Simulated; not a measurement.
Coupled-cluster diagnostics for Cu(CNMe)(OH) (C2H4CuNO).

Geometry of the singlet (PBE0-D4/def2-SVP):

Cartesian coordinates in Å:
```
Cu -1.0521 1.6711 -0.8849
C -0.1154 0.3311 -0.1216
N 0.4795 -0.5472 0.3677
C 1.1975 -1.6010 0.9568
H 2.0729 -1.2056 1.4926
H 1.5407 -2.3032 0.1829
H 0.5576 -2.1412 1.6699
O -1.9306 3.0305 -1.6179
H -2.7502 2.7655 -2.0455
```

Correlated methods freeze 13 core orbitals.

Estimate the CCSD(T) correlation energy, the shares of MP2 and (T), T1 and the reference's ⟨S²⟩ for: charge 0, singlet, own geometry in def2-TZVP; and the rough time on 4 threads of Arm Neoverse V1 on a shared host.


```csv
state,basis,correlation (eV),MP2 share (%),(T) share (%),T1,⟨S²⟩ (pure),wall time
"charge 0, singlet, own geometry",def2-TZVP,-33.370,100.5,4.5,0.027,0.00 (0.00),81 s
```
Customary marks for T1 are 0.02 (closed shells), 0.045 (open shells) and about 0.05 (3d metals). T1 exceeds 0.02 in 1 of 1 rows and 0.045 in 0; the higher it lies, the less the single-reference result can be trusted.
